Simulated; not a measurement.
O7+, configuration 1s0.5 2s0.5 (fractional occupations, a model configuration). Calculated with a radial shooting solver on a logarithmic mesh with Libxc functionals: scalar-relativistic Kohn-Sham, exchange-only PBE, spin-unpolarised, spherical densities, finite nucleus; Fermi nuclear charge, rms radius 2.6991 fm; without spin polarisation the odd electron is poorly described.

Unscreened Slater integrals over Kohn-Sham orbitals (hartree).

integral,value
"F0(2s,2s)",1.1763
"F0(2s,1s)",1.6430
"G0(2s,1s)",0.16704
"F0(1s,1s)",5.0253

Time and hardware: the run behind this took 0.06 s of wall time on one thread of Arm Neoverse N1. The host was shared with other jobs, which can slow a run.
